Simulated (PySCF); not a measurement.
C4H11ClSi2.
Structure used (GFN2-xTB), in Å, numbered top down from 1:
```xyz
18
C4H11ClSi2 angstrom
C     -3.2302    0.5703    0.9129
C     -2.5211    0.1964   -0.1353
C     -1.2801   -0.6348   -0.0683
C     -0.0634    0.1663   -0.5381
Si     1.5612   -0.8206   -0.4358
Si     3.2950    0.5398   -1.1425
Cl     5.0379   -0.4953   -1.0964
H     -4.1064    1.1895    0.8207
H     -2.9655    0.2655    1.9126
H     -2.8059    0.5205   -1.1287
H     -1.3958   -1.5147   -0.7065
H     -1.1208   -0.9796    0.9546
H     -0.2351    0.5004   -1.5639
H      0.0107    1.0711    0.0694
H      1.7175   -1.2914    0.9505
H      1.3995   -2.0356   -1.2517
H      3.1699    1.0324   -2.5170
H      3.5238    1.7263   -0.3130
```

Computed at PBE0/pcSseg-1 (PySCF, non-relativistic), with Q(35Cl) = −0.0817 b: Cl7, 35Cl (I = 3/2): χzz = -42.28 MHz, η = 0.002.

(1) Find the zero-field quadrupole resonance frequencies of 35Cl at Cl7.

(2) Apply the simplest Townes–Dailey estimate (no s hybridisation, no π bonding), ionic character = 1 − χzz/χ0, where χ0 is the coupling for one missing p electron along the bond: −109.74 MHz for 35Cl.

Answers

(1) From ν = (|χ|/2)√(1 + η²/3): ν = 21.14 MHz (silicon-bound chlorine). For 37Cl the ratio of quadrupole moments, 0.7881, gives 16.66 MHz.

(2) Cl7 on Si6: 1 − (-42.28)/(-109.74) = 0.61. In this model a purely covalent bond gives χ0 and a free halide ion gives zero; s hybridisation or π bonding, where present, is counted here as ionic character.

In a crystal, neighbours and librations shift these lines. One conformer (not necessarily the lowest) at the GFN2-xTB geometry, without solvent, vibrations or thermal averaging. GFN2-xTB bond lengths can be off by several hundredths of an ångström, more for odd bonds, and the gradients follow them. The basis is small and wasn't made for field gradients, so the couplings can be 20 % off.

These values come from a run that also computed NMR shieldings. Time: 55 s; peak memory 0.80 GiB. Hardware: one thread, Arm Neoverse N1 (aarch64), on a shared host.
